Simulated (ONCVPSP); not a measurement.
## Pseudopotentials across the periodic table

Generated with ld1.x 7.5 (TM, RRKJ, ultrasoft, PAW), atompaw 4.2 or ONCVPSP 4.0.1. The cutoff is in Ry: for ld1.x and atompaw files where the sum of valence levels is converged to 10 mRy in a Bessel basis, for ONCV files where the hardest occupied wave has 1 mHa per electron of residual kinetic energy. The error is the largest all-electron minus pseudo excitation energy over each file’s own test configurations (ionisations up to +4, promotions, holes and added fractions of an electron), all of which were solved. The labels leave out finer settings (local radius, basis sizes, second energies), which also bear on the numbers. Spin-polarised tests are not counted. The rows are a selection from randomly drawn settings: files with unsolved tests, undetermined cutoffs or missed reference levels are left out.

A true bound ghost makes a file unfit for plane-wave use even where its test errors are small: the radial tests pick states by their node count and pass the ghost by.

```tsv
element	potential	cutoff (Ry)	largest error (meV)	bound ghosts
F	ONCV, LDA (Perdew-Wang 92), non-relativistic, rc 0.85/0.95/0.70 (spd), local smoothed, core correction no, reference 2s2 2p4.5, qcut 6.6/16.5/12, projectors 2/2/2	348	+50	none
Br	ONCV, PBE, scalar-relativistic, rc 1.10/1.10/0.65 (spd), local smoothed, core correction yes, reference 3s2 3p6 3d10 4s2 4p5, qcut 11.9/14.3/21.4, projectors 3/2/1	393	+17	none
Mo	ONCV, Wu-Cohen, fully relativistic, rc 2.85/2.45/2.25 (spd), local smoothed, core correction no, reference 4d5 5s0.5, qcut 2.4/3.7/6, projectors 1/1/2	27	-24	none
Hf	ONCV, PBE, scalar-relativistic, rc 1.70/1.95/3.00/3.15 (spdf), local smoothed, core correction yes, reference 5s2 5p6 5d2 6s1.5 6p0.5, qcut 8.7/8.8/4.4/3.2, projectors 2/2/1/2	46	-490	none
W	ONCV, PBEsol, fully relativistic, rc 1.95/1.60/2.50 (spd), local smoothed, core correction yes, reference 5s2 5p6 5d4 6s2, qcut 7.6/7/5.9, projectors 2/2/3	40	-2.9	none
At	ONCV, PBEsol, scalar-relativistic, rc 1.45/1.25/1.90 (spd), local smoothed, core correction yes, reference 5s2 5p6 5d10 6s2 6p5, qcut 9/12.4/7, projectors 2/3/2	107	-217	none
Pu	ONCV, PBEsol, fully relativistic, rc 2.60/1.75/2.40/1.90 (spdf), local smoothed, core correction yes, reference 5f6 6s2 6p6 7s0.5, qcut 3.8/5/4.4/9.9, projectors 2/2/2/2	71	+9.2	s
No	ONCV, PBE, scalar-relativistic, rc 1.70/2.35/2.00/0.95 (spdf), local smoothed, core correction yes, reference 5f14 6s2 6p6 7s0.5, qcut 5.8/5.7/4.3/13.5, projectors 2/2/2/1	182	+8.6	s, p
```

**Question.** Fill in the row for Nb: ONCV, PBE, scalar-relativistic, rc 1.95/1.65/2.65 (spd), local smoothed, core correction no, reference 4s2 4p6 4d4, qcut 7.8/7.9/5.7, projectors 2/1/3.

**Answer.** cutoff 40 Ry, largest error +92 meV, bound ghosts: none.

Cost: 9 timed runs behind this took 2.8 to 8.5 s of wall time each (median 4.7 s), on one thread (processor not recorded).
